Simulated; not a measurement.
Species: Rn+. Configuration: [Hg] 6p5 (the NIST ground configuration).

All-electron calculation, Dirac Kohn-Sham, exchange-only LDA, spin-unpolarised, spherical densities, finite nucleus; open shells fill j = l - 1/2 first; Fermi nuclear charge, rms radius 5.6915 fm. Program: a radial shooting solver on a logarithmic mesh with Libxc functionals.

Energy parts (eV):
part                   energy
total              -641924.11
kinetic             760394.22
electron-nucleus  -1635231.87
Hartree             243865.22
exchange            -10951.67

Orbitals (lengths in bohr, moments of r in powers of bohr; r(90%) holds 90 % of the orbital's charge):
| orbital | occ. | eigenvalue (eV) | <1/r> | r(90%) | <r> |
|---|---|---|---|---|---|
| 1s1/2 | 2 | -98286.39 | 109.1 | 0.0277 | 0.01506 |
| 2s1/2 | 2 | -17888.93 | 27.21 | 0.0985 | 0.06257 |
| 2p1/2 | 2 | -17226.84 | 27.19 | 0.0858 | 0.05104 |
| 2p3/2 | 4 | -14479.36 | 21.08 | 0.0982 | 0.06047 |
| 3s1/2 | 2 | -4391.501 | 9.958 | 0.240 | 0.1627 |
| 3p1/2 | 2 | -4087.995 | 9.878 | 0.232 | 0.1533 |
| 3p3/2 | 4 | -3466.751 | 8.269 | 0.255 | 0.1704 |
| 3d3/2 | 4 | -2968.280 | 8.174 | 0.229 | 0.1475 |
| 3d5/2 | 6 | -2838.092 | 7.828 | 0.236 | 0.1527 |
| 4s1/2 | 2 | -1051.235 | 4.252 | 0.512 | 0.3568 |
| 4p1/2 | 2 | -917.0577 | 4.146 | 0.517 | 0.3564 |
| 4p3/2 | 4 | -760.6589 | 3.587 | 0.567 | 0.3919 |
| 4d3/2 | 4 | -542.0347 | 3.400 | 0.584 | 0.3926 |
| 4d5/2 | 6 | -512.8898 | 3.278 | 0.599 | 0.4037 |
| 4f5/2 | 6 | -227.1868 | 2.974 | 0.635 | 0.4045 |
| 4f7/2 | 8 | -220.1448 | 2.928 | 0.644 | 0.4104 |
| 5s1/2 | 2 | -208.1381 | 1.825 | 1.09 | 0.7694 |
| 5p1/2 | 2 | -159.2983 | 1.709 | 1.16 | 0.8110 |
| 5p3/2 | 4 | -126.3671 | 1.503 | 1.28 | 0.8960 |
| 5d3/2 | 4 | -56.2418 | 1.249 | 1.57 | 1.058 |
| 5d5/2 | 6 | -51.8018 | 1.203 | 1.62 | 1.094 |
| 6s1/2 | 2 | -29.2929 | 0.7081 | 2.66 | 1.845 |
| 6p1/2 | 2 | -17.6246 | 0.5975 | 3.18 | 2.164 |
| 6p3/2 | 3 | -13.6957 | 0.5166 | 3.63 | 2.466 |

The highest occupied level is 6p3/2 at -13.696 eV. For comparison, the ionisation energy in NIST's Atomic Spectra Database is 19.0 eV (theoretical). In exact Kohn-Sham theory the highest level is minus the ionisation energy, but local and semilocal functionals leave it too shallow, through self-interaction and a potential that decays too fast; potentials with the right tail come closer.

Beside tabulated values, note that spin-unpolarised runs miss the spin-polarisation part of the exchange energy of open shells.

Timing: the calculation behind this took 0.4 s of wall time on one thread of Intel Xeon Platinum 8259CL. The host was shared with other jobs, which can slow a run.
